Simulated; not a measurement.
WC₆SNO₅, that is [W(SCN)(CO)5]- with one electron fewer. Charge 0, multiplicity 2. Geometry PBE-D4/def2-SVP; atoms count from 1.

```xyz
14

W     0.228    0.273   -0.174
S     0.182   -0.470    2.213
C    -1.015   -1.658    2.279
N    -1.846   -2.494    2.364
C     0.305    0.917   -2.109
O     0.346    1.281   -3.210
C    -1.857    0.301   -0.218
O    -3.011    0.305   -0.243
C     2.305    0.237   -0.119
O     3.461    0.233   -0.100
C     0.082   -1.708   -0.809
O    -0.010   -2.804   -1.158
C     0.370    2.243    0.471
O     0.461    3.344    0.815
```

In the def2 sets W takes a core potential; there is no spin–orbit coupling. No other spin state of charge 0 was run.

Question: Estimate the Mulliken populations from the PBE0/def2-SVP orbitals of the program.

Answer: 
| atom | charge (e) | spin (α − β) | d electrons |
| --- | --- | --- | --- |
| W1 | -0.33 | 0.48 | 5.38 |
| S2 | -0.04 | 0.31 | – |
| C3 | -0.09 | -0.07 | – |
| N4 | -0.05 | 0.12 | – |
| C5 | 0.03 | 0.02 | – |
| O6 | -0.07 | 0.09 | – |
| C7 | 0.20 | -0.01 | – |
| O8 | -0.05 | 0.02 | – |
| C9 | 0.18 | -0.01 | – |
| O10 | -0.06 | 0.02 | – |
| C11 | 0.20 | -0.01 | – |
| O12 | -0.05 | 0.02 | – |
| C13 | 0.18 | -0.01 | – |
| O14 | -0.06 | 0.02 | – |
Mulliken values and Mayer orders depend strongly on the basis.

Question: Where does the spin sit?

Answer: Summed by element: W 0.48, S 0.31, C -0.08, N 0.12, O 0.16, of 1 unpaired in all. Largest on single atoms: W1 0.48, S2 0.31, N4 0.12.

Question: And the Mayer bond orders between bonded heavy atoms (over 0.3)?

Answer: W1–S2 0.90 (2.50 Å); W1–C5 0.84 (2.04 Å); W1–C7 0.80 (2.09 Å); W1–C9 0.82 (2.08 Å); W1–C11 0.80 (2.08 Å); W1–C13 0.82 (2.08 Å); S2–C3 1.11 (1.69 Å); C3–N4 2.84 (1.18 Å); C5–O6 2.36 (1.16 Å); C7–O8 2.43 (1.15 Å); C9–O10 2.41 (1.16 Å); C11–O12 2.43 (1.15 Å); C13–O14 2.41 (1.16 Å).
